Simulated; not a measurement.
Correlation energies from several functionals, in hartree. Species: F2+ [He] 2s2 2p3; He [He]; C2+ [He] 2s2; Mc [Rn] 5f14 6d10 7s2 7p3. Method: non-relativistic Kohn-Sham, exchange-only PBE, spin-polarised, spherical densities, point nucleus; computed with a radial shooting solver on a logarithmic mesh with Libxc functionals. Every spin shell is full or empty, so the densities are truly spherical. Functionals are evaluated on that one density, not self-consistently.

functional,F2+,He,C2+,Mc
PW92,-0.48613,-0.11146,-0.27378,-12.514
VWN5,-0.48895,-0.11184,-0.27493,-12.562
Wigner,-0.27776,-0.095423,-0.19943,-6.1763
Chachiyo,-0.47017,-0.10843,-0.26794,-12.392
PBE,-0.19366,-0.040731,-0.095496,-7.6146
PBEsol,-0.23410,-0.051265,-0.11769,-8.4569
P86,-0.21367,-0.042670,-0.10742,-8.5126
PW91,-0.21738,-0.044630,-0.10830,-8.1330
OP (B88),-0.22013,-0.050885,-0.12143,-6.3034
TPSS,-0.19910,-0.042051,-0.097308,-7.6067
revTPSS,-0.20643,-0.045168,-0.10233,-7.6595
r2SCAN,-0.19706,-0.037627,-0.096423,-7.6682
B95,-0.22152,-0.041450,-0.11621,-9.5368
Tao-Mo,-0.16720,-0.028394,-0.074140,-7.4813

Time and hardware: 4 timed runs behind this took 0.07 to 0.4 s of wall time each, on one thread (processor not recorded).
